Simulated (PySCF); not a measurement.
Start geometry of 4-(trifluoromethoxy)benzyl alcohol (`FC(F)(Oc1ccc(CO)cc1)F`) from a GFN2-xTB structure with every atom displaced at random (by about 0.01 Å) (Å):
```
atom  x, y, z in Å
O1    -3.325   -1.571    0.315
C2    -2.976   -0.365   -0.344
C3    -1.525   -0.023   -0.212
C4    -0.539   -1.016    0.033
C5     0.775   -0.733    0.146
C6     1.186    0.592    0.022
O7     2.539    1.011    0.127
C8     3.520    0.141    0.201
F9     3.544   -0.739   -0.791
F10    3.487   -0.617    1.336
F11    4.657    0.778    0.210
C12    0.278    1.601   -0.210
C13   -1.097    1.304   -0.336
H14   -3.170   -1.457    1.258
H15   -3.207   -0.538   -1.399
H16   -3.579    0.503    0.013
H17   -0.904   -2.030    0.125
H18    1.466   -1.520    0.350
H19    0.626    2.605   -0.309
H20   -1.808    2.089   -0.508
```

**Question.** What comes out of this run: PySCF, PBE0-D3(BJ)/def2-SVP geometry optimisation, gas phase?

**Answer.** 
```
atom  x, y, z in Å
O1    -3.4193   -1.4027    0.3379
C2    -2.9838   -0.3181   -0.4317
C3    -1.5178   -0.0034   -0.2597
C4    -0.6113   -1.0196    0.0489
C5     0.7504   -0.7634    0.1957
C6     1.2124    0.5400    0.0215
O7     2.5299    0.9327    0.1510
C8     3.5251    0.0509    0.3378
F9     3.5937   -0.8523   -0.6393
F10    3.4033   -0.6178    1.4867
F11    4.6557    0.7281    0.3672
C12    0.3278    1.5703   -0.2890
C13   -1.0279    1.2958   -0.4222
H14   -3.2260   -1.2047    1.2613
H15   -3.1781   -0.5950   -1.4821
H16   -3.5774    0.5981   -0.2401
H17   -0.9878   -2.0360    0.1848
H18    1.4299   -1.5779    0.4434
H19    0.7206    2.5810   -0.4113
H20   -1.7180    2.1124   -0.6529
```

The energy falls by 0.193 eV over 10 energy and gradient evaluations, the largest force component goes from 0.0534 to 4.4e-04 Eh/bohr, and the atoms move by 0.054 Å rms after alignment. The bond that changes most is C4–C5 (both ends aromatic CH carbon), which lengthens by 0.045 Å. Bonds longer at the end by more than 0.005 Å: 11 of 20; shorter: 6. Among the angles that change most is C3–C4–H17, from 115.8° to 118.7°. Rotational constants go from 2276, 362.4, 332.3 to 2294, 359.8, 331.2 MHz. The orientation of the end geometry is arbitrary; only internal coordinates are fixed.

The run used 217 basis functions and 68 SCF cycles in all. Hardware: one thread of an Intel Xeon Platinum 8488C, no GPU, shared host. Cost: 3.9 min wall, 0.96 GiB resident at most.

PBE0-D3(BJ)/def2-SVP frequencies: not computed here. One conformer, not necessarily the lowest.
